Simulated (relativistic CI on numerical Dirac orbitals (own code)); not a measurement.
Method of calculation: Dirac-Coulomb-Breit CI, separate exchange-only KLI orbitals for each configuration, a model potential for QED, unscaled Slater integrals (own radial code, finite nucleus).

Configurations in the expansion (outside the closed core [Ne]): 3s2 3p6 3d4, 3s2 3p5 3d5, 3s2 3p4 3d6, 3s 3p6 3d5, 3p6 3d6, 3s 3p5 3d6, 3s2 3p6 3d3 4s, 3s2 3p6 3d3 4p, 3s2 3p4 3d5 4s, 3s2 3p6 3d3 4d, 3s2 3p5 3d4 4s, 3s2 3p6 3d3 4f, 3s2 3p4 3d5 4p, 3s2 3p6 3d2 4s2, 3s2 3p5 3d4 4p, 3s2 3p6 3d2 4s 4p, 3s2 3p6 3d2 4s 4d, 3s2 3p6 3d3 5s, 3s2 3p5 3d3 4s2, 3s2 3p6 3d2 4p2, 3s2 3p6 3d3 5p, 3s 3p6 3d4 4s, 3s2 3p6 3d2 4p 4d, 3s2 3p5 3d3 4s 4p, 3s2 3p6 3d3 5d, 3s2 3p6 3d3 5g, 3p6 3d5 4s. Levels of other configurations are missing.

At this charge energies of transitions that change n are usually good to better than 1 %, and those within a shell (Δn = 0) to a few per cent.

Outline of the computed level scheme of Cn XCI. Lowest level of each configuration: 3s2 3p6 3d4 3P_0 at 0.00 eV; 3s2 3p5 3d5 3F°_4 at 1028.49 eV.

Some strong electric-dipole decays among the lowest 45 levels: 3s2 3p5 3d5 3D°_1 → 3s2 3p6 3d4 3P_0 (1.1e+13 s⁻¹); 3s2 3p5 3d5 3P°_2 → 3s2 3p6 3d4 5D_1 (1.6e+12 s⁻¹); 3s2 3p5 3d5 3F°_4 → 3s2 3p6 3d4 3F_3 (6.6e+11 s⁻¹); 3s2 3p5 3d5 3G°_5 → 3s2 3p6 3d4 1G_4 (5.4e+11 s⁻¹); 3s2 3p5 3d5 3D°_3 → 3s2 3p6 3d4 1D_2 (4.2e+11 s⁻¹); 3s2 3p5 3d5 3F°_2 → 3s2 3p6 3d4 5D_1 (3.0e+11 s⁻¹); 3s2 3p5 3d5 3F°_3 → 3s2 3p6 3d4 1D_2 (1.8e+11 s⁻¹); 3s2 3p5 3d5 3D°_3 → 3s2 3p6 3d4 3F_3 (1.2e+11 s⁻¹).

LS names give the leading component of a level, which can be under half, so a name can repeat, a term be missing and a line seem to break the LS rules.

The run behind this needed 16 s (wall time) on one thread (processor not recorded).
